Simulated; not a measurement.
Results of a calculation; reference values are marked as such.
Species: the radium ion Ra6+. Configuration: [Hg] 6p2 (the NIST ground configuration). Code: a radial shooting solver on a logarithmic mesh with Libxc functionals. Model: Dirac Kohn-Sham, relativistic LDA (MacDonald-Vosko exchange, VWN5 correlation), spin-unpolarised, spherical densities, finite nucleus; open shells fill j = l - 1/2 first; Fermi nuclear charge, rms radius 5.7211 fm.

Normalised radial functions P(r) = r R(r) (large component), r in bohr:

r,5s1/2,5p1/2,5d5/2
0.0006613,0.0939,0.0129,0.0000
0.0007698,0.1044,0.0148,0.0000
0.0008891,0.1152,0.0170,0.0000
0.001027,0.1268,0.0195,0.0000
0.001195,0.1400,0.0225,0.0000
0.00138,0.1532,0.0259,0.0000
0.001594,0.1672,0.0299,0.0000
0.001856,0.1825,0.0349,0.0001
0.002143,0.1973,0.0405,0.0001
0.002475,0.2122,0.0471,0.0001
0.002859,0.2266,0.0548,0.0002
0.003328,0.2409,0.0646,0.0003
0.003844,0.2527,0.0756,0.0005
0.004439,0.2619,0.0885,0.0008
0.005168,0.2678,0.1046,0.0012
0.005968,0.2683,0.1225,0.0018
0.006892,0.2625,0.1432,0.0026
0.008024,0.2478,0.1684,0.0040
0.009267,0.2239,0.1954,0.0058
0.0107,0.1889,0.2253,0.0086
0.01246,0.1387,0.2594,0.0127
0.01439,0.0779,0.2929,0.0184
0.01662,0.0049,0.3259,0.0263
0.01934,-0.0830,0.3572,0.0380
0.02234,-0.1719,0.3795,0.0532
0.0258,-0.2595,0.3898,0.0736
0.03004,-0.3398,0.3814,0.1019
0.03469,-0.3919,0.3487,0.1363
0.04006,-0.4073,0.2863,0.1784
0.04664,-0.3700,0.1844,0.2310
0.05386,-0.2758,0.0544,0.2865
0.0622,-0.1249,-0.1007,0.3432
0.07184,0.0697,-0.2653,0.3941
0.08363,0.2909,-0.4221,0.4304
0.09658,0.4709,-0.5214,0.4354
0.1115,0.5710,-0.5389,0.3983
0.1299,0.5407,-0.4410,0.3023
0.15,0.3609,-0.2328,0.1543
0.1732,0.0531,0.0625,-0.0400
0.2016,-0.3371,0.4034,-0.2685
0.2329,-0.6596,0.6664,-0.4666
0.2689,-0.8215,0.7826,-0.5994
0.3131,-0.7313,0.6812,-0.6217
0.3616,-0.3892,0.3675,-0.5053
0.4176,0.1288,-0.0989,-0.2589
0.4861,0.7191,-0.6390,0.1034
0.5614,1.1670,-1.0687,0.4805
0.6483,1.3994,-1.3216,0.8187
0.7548,1.3804,-1.3557,1.0655
0.8717,1.1644,-1.1967,1.1584
1.007,0.8540,-0.9270,1.1136
1.172,0.5302,-0.6168,0.9509
1.353,0.2916,-0.3668,0.7373
1.563,0.1377,-0.1899,0.5155
1.805,0.0550,-0.0845,0.3228
2.102,0.0171,-0.0299,0.1725
2.427,0.0045,-0.0092,0.0827
2.803,0.0009,-0.0022,0.0338
3.263,0.0001,-0.0004,0.0108
3.768,0.0000,-0.0001,0.0029
4.352,0.0000,0.0000,0.0006
5.067,0.0000,0.0000,0.0001
5.851,0.0000,0.0000,0.0000

5s1/2: eigenvalue -304.30 eV, 4 radial nodes at r = 0.0168, 0.0684, 0.177, 0.404 bohr, <r> = 0.733 bohr, 90 % of the charge inside 1.04 bohr. 5p1/2: eigenvalue -251.79 eV, 3 radial nodes at r = 0.0568, 0.168, 0.406 bohr, <r> = 0.768 bohr, 90 % of the charge inside 1.10 bohr. 5d5/2: eigenvalue -130.05 eV, 2 radial nodes at r = 0.168, 0.467 bohr, <r> = 0.998 bohr, 90 % of the charge inside 1.46 bohr.

The run behind this took 0.23 s of wall time on one thread (processor not recorded).
